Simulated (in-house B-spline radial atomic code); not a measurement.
A run on Ga II (Ga+) (an excited or competing configuration) that did not converge. Method: non-relativistic TPSSh, spin-polarised, spherical fractional occupations, point nucleus; computed with a B-spline radial code for spherical atoms.

Command:
```bash
python run_scf.py task.json out
```
Settings:
```
Z                31
configuration    [Ar] 3d9 4s2 5f1
hamiltonian      nr
method           tpssh
spin_polarised   True
```

First and last ten iterations of the last attempt (damped for 15 steps, keeping 80 % of the old Fock matrix, then DIIS):
```
 iter        energy (Eh)    residual
    1       -1923.271200    4.70e-02
    2       -1923.273884    1.51e-03
    3       -1923.273885    9.68e-04
    4       -1923.273879    7.04e-04
    5       -1923.273874    5.30e-04
    6       -1923.273870    4.03e-04
    7       -1923.273868    3.10e-04
    8       -1923.273867    2.40e-04
    9       -1923.273867    1.87e-04
   10       -1923.273867    1.46e-04
  111       -1923.273870    8.20e-07
  112       -1923.273870    7.87e-07
  113       -1923.273870    7.96e-07
  114       -1923.273870    7.92e-07
  115       -1923.273870    7.89e-07
  116       -1923.273870    7.80e-07
  117       -1923.273870    7.56e-07
  118       -1923.273870    6.90e-07
  119       -1923.273870    6.05e-07
  120       -1923.273870    5.30e-07
 not converged after 120 iterations
```

The smallest residual met was 5.0e-07; the threshold is about 3e-07. Over the last five steps the energy moves by less than 1e-08 hartree, but the orbitals didn't meet the threshold. Time taken, with all properties: 4.3 s on 1 thread of Arm Neoverse V2, with other jobs on the host.
